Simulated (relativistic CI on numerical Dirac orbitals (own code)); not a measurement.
Calculated at this level of theory: Dirac-Coulomb-Breit CI, KLI orbitals optimised for each configuration, a model potential for QED, unscaled Slater integrals (own radial code, finite nucleus).

Configuration list (outside the closed core [Xe] 4f14 5d10): 5f14 6s2 6p6 6d, 5f14 6s2 6p6 7s, 5f14 6s2 6p6 6f, 5f14 6s2 6p6 7p, 5f14 6s2 6p5 6d2, 5f14 6s2 6p6 6g, 5f14 6s2 6p6 7d, 5f14 6s2 6p6 8s, 5f13 6s2 6p6 6d2, 5f14 6s2 6p6 8p, 5f14 6s2 6p5 6d 6f, 5f14 6s2 6p6 5g, 5f14 6s2 6p6 7f, 5f13 6s2 6p6 6d 7s, 5f14 6s2 6p5 6d 7s, 5f13 6s2 6p6 6d 5g, 5f14 6s2 6p6 9s, 5f14 6s 6p6 6d2, 5f14 6s2 6p5 6d 6g, 5f13 6s2 6p6 6d 7p, 5f14 6s2 6p5 6d 7p. Double excitations out of closed p, d and f shells are left out; levels of such configurations are missing from the list, as are those of other unlisted configurations, and high levels can miss mixing partners.

At this charge configurations can still be misplaced by up to about 7 % of their energy. Levels and lines within the n = 5 or 6 shells can be off by up to 10 % or somewhat more, and those that change n by about 2 %, since core polarisation is missing. Levels that differ in their count of f electrons can be misplaced by several ten thousand cm⁻¹, since the correlation energy of f electrons is missing or only estimated; rates across such gaps can be off by orders of magnitude.

Outline of the computed level scheme of Mt IX. Lowest level of each configuration: 5f14 6s2 6p6 6d 2D_3/2 at 0.0000 eV; 5f14 6s2 6p6 7s 2S_1/2 at 12.6887 eV; 5f14 6s2 6p6 7p 2P°_1/2 at 24.5397 eV; 5f14 6s2 6p5 6d2 4D°_1/2 at 41.3678 eV; 5f14 6s2 6p6 6f 2F°_5/2 at 43.0441 eV; 5f14 6s2 6p6 7d 2D_3/2 at 49.9595 eV; 5f13 6s2 6p6 6d2 4F°_7/2 at 52.3539 eV; 5f14 6s2 6p6 8s 2S_1/2 at 53.3117 eV; 5f14 6s2 6p5 6d 7s 4P°_1/2 at 54.4711 eV.

Some strong electric-dipole decays among the lowest 45 levels: 5f14 6s2 6p5 6d2 2F°_5/2 → 5f14 6s2 6p6 6d 2D_3/2 (6.9e+10 s⁻¹); 5f14 6s2 6p5 6d2 2D°_5/2 → 5f14 6s2 6p6 6d 2D_5/2 (6.0e+10 s⁻¹); 5f14 6s2 6p5 6d2 2D°_3/2 → 5f14 6s2 6p6 6d 2D_3/2 (5.1e+10 s⁻¹); 5f14 6s2 6p5 6d2 2F°_7/2 → 5f14 6s2 6p6 6d 2D_5/2 (4.3e+10 s⁻¹); 5f14 6s2 6p5 6d2 2P°_1/2 → 5f14 6s2 6p6 6d 2D_3/2 (2.9e+10 s⁻¹); 5f14 6s2 6p6 7d 2D_3/2 → 5f14 6s2 6p6 7p 2P°_1/2 (1.7e+10 s⁻¹); 5f14 6s2 6p6 7p 2P°_3/2 → 5f14 6s2 6p6 6d 2D_5/2 (1.5e+10 s⁻¹); 5f14 6s2 6p6 8s 2S_1/2 → 5f14 6s2 6p6 7p 2P°_3/2 (1.2e+10 s⁻¹).

LS names give the leading component of a level, which can be under half, so a name can repeat, a term be missing and a line seem to break the LS rules.

The calculation behind this took 4.7 s of wall time on one thread of AMD EPYC 7R43 (Zen 3). The host was shared, so the time is rough.
